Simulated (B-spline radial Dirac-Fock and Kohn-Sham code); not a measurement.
## Scattering functions of Fr⁴⁹⁺

System: francium as Fr⁴⁹⁺, 1s2 2s2 2p6 3s2 3p6 3d10 4s2 4p6 4d2.

Model: relativistic Hartree-Fock (Dirac-Fock) wave functions, averaged over the configuration. Program: a radial B-spline solver. f₀ is the Fourier transform of the spherical electron density, S the Waller-Hartree incoherent function, and s = sin θ/λ.

```
s (Å⁻¹)      f₀       S
      0  38.000   0.000
   0.05  37.968   0.030
    0.1  37.872   0.120
   0.15  37.713   0.267
    0.2  37.493   0.471
   0.25  37.213   0.728
    0.3  36.876   1.034
   0.35  36.485   1.385
    0.4  36.042   1.776
   0.45  35.552   2.203
    0.5  35.019   2.661
    0.6  33.841   3.648
    0.7  32.541   4.699
    0.8  31.158   5.781
    0.9  29.727   6.869
      1  28.280   7.943
    1.1  26.848   8.991
    1.2  25.455  10.006
    1.4  22.859  11.924
    1.6  20.582  13.686
    1.8  18.644  15.288
      2  17.009  16.731
    2.5  13.858  19.721
      3  11.418  22.103
    3.5   9.374  24.138
      4   7.739  25.908
      5   5.733  28.750
      6   4.801  30.824
```

f₀ starts at the number of electrons, 38, and has fallen to half at s ≈ 1.76 Å⁻¹. The sum of ⟨r²⟩ over the electrons is 1.740 bohr².

Values without a named source are computed, but for edge energies of neutral atoms, which are taken from tables.
